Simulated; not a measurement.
Species: Eu2+. Configuration: [Kr] 4d10 4f7 5s2 5p5 5d1 (not the ground configuration).

All-electron calculation, non-relativistic Kohn-Sham, exchange-only r2SCAN, spin-polarised, spherical densities, point nucleus; open shells are filled with parallel spins first (spin-orbit coupling, left out, can overturn this in heavy ions); meta-GGA in the generalised Kohn-Sham scheme; relativity is left out, which matters for an element this heavy. Program: a radial shooting solver on a logarithmic mesh with Libxc functionals.

Energy parts (hartree):
total: -10422.1401
kinetic: 10422.1401
electron-nucleus: -24703.9980
Hartree: 4089.6690
exchange: -229.9512

Orbitals (lengths in bohr, moments of r in powers of bohr):
1s up: occ. 1; eigenvalue (hartree) -1676.784; <r^2> 0.0007757
1s down: occ. 1; eigenvalue (hartree) -1676.781; <r^2> 0.0007757
2s up: occ. 1; eigenvalue (hartree) -267.0574; <r^2> 0.01235
2s down: occ. 1; eigenvalue (hartree) -267.0546; <r^2> 0.01235
2p up: occ. 3; eigenvalue (hartree) -253.7009; <r^2> 0.009200
2p down: occ. 3; eigenvalue (hartree) -253.6968; <r^2> 0.009200
3s up: occ. 1; eigenvalue (hartree) -59.19421; <r^2> 0.08017
3s down: occ. 1; eigenvalue (hartree) -59.04807; <r^2> 0.07995
3p up: occ. 3; eigenvalue (hartree) -53.26738; <r^2> 0.07529
3p down: occ. 3; eigenvalue (hartree) -53.13174; <r^2> 0.07505
3d up: occ. 5; eigenvalue (hartree) -42.25182; <r^2> 0.06053
3d down: occ. 5; eigenvalue (hartree) -42.15099; <r^2> 0.06028
4s up: occ. 1; eigenvalue (hartree) -12.21480; <r^2> 0.4060
4s down: occ. 1; eigenvalue (hartree) -11.90361; <r^2> 0.4060
4p up: occ. 3; eigenvalue (hartree) -9.89006; <r^2> 0.4304
4p down: occ. 3; eigenvalue (hartree) -9.57595; <r^2> 0.4305
4d up: occ. 5; eigenvalue (hartree) -5.77100; <r^2> 0.4974
4d down: occ. 5; eigenvalue (hartree) -5.45181; <r^2> 0.4986
4f up: occ. 7; eigenvalue (hartree) -0.83475; <r^2> 1.006
4f down: occ. 0; eigenvalue (hartree) -0.52776; <r^2> 1.173
5s up: occ. 1; eigenvalue (hartree) -2.08143; <r^2> 2.384
5s down: occ. 1; eigenvalue (hartree) -1.86928; <r^2> 2.526
5p up: occ. 3; eigenvalue (hartree) -1.45122; <r^2> 2.987
5p down: occ. 2; eigenvalue (hartree) -1.26489; <r^2> 3.201
5d up: occ. 1; eigenvalue (hartree) -0.55405; <r^2> 6.364
5d down: occ. 0; eigenvalue (hartree) -0.41672; <r^2> 7.639

The highest occupied level is 5d up at -15.076 eV. Spin moment in Bohr magnetons: 9. The density falls to 0.001 e/bohr^3 at r = 3.73 bohr.

Cost: the run behind this took 0.19 s (wall time) on one thread (processor not recorded).
